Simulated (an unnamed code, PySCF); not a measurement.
Noncovalent pair: H2 (SMILES [H][H]) (first 2 atoms) with C3H6O (SMILES CC(C)=O); geometry from B3LYP-D3(BJ)/def2-TZVP.
(charge 0, multiplicity 1):
```xyz
12

H     -0.3482    -0.2317    -0.3703
H     -0.2552    -0.4321     0.3424
C      0.4779    -0.2766     5.1418
C      0.2883     0.0225     3.6715
C      0.3503     1.4782     3.2671
O      0.0969    -0.8574     2.8640
H      1.4693     0.0527     5.4638
H     -0.2495     0.2783     5.7394
H      0.3699    -1.3432     5.3235
H      0.2522     1.5743     2.1887
H     -0.4518     2.0345     3.7593
H      1.2921     1.9242     3.5962
```

Counterpoise-corrected where a basis set is named; no monomer relaxation.

Frozen-core correlation. CBS: X⁻³ extrapolation of the correlation energy, Hartree–Fock from the larger set.

Programs: the unnamed code with Gaussian orbitals; PySCF for the dispersion terms. Each number belongs to the level named beside it.

The comparison value is -0.81 kcal/mol (MP2/CBS(aug-cc-pVDZ, aug-cc-pVTZ) + ΔCCSD(T)/aug-cc-pVDZ). It is a level with limits of its own, not the exact answer.

### Question
Order these levels by how close they come to the comparison value for the interaction energy, closest first: CCSD(T)/aug-cc-pVDZ, B3LYP/def2-TZVPPD, B3LYP-D3(BJ)/def2-TZVPPD. Give each level's value less the comparison value.

### Answer
B3LYP-D3(BJ)/def2-TZVPPD (-0.01 kcal/mol), CCSD(T)/aug-cc-pVDZ (0.19 kcal/mol), B3LYP/def2-TZVPPD (0.54 kcal/mol)
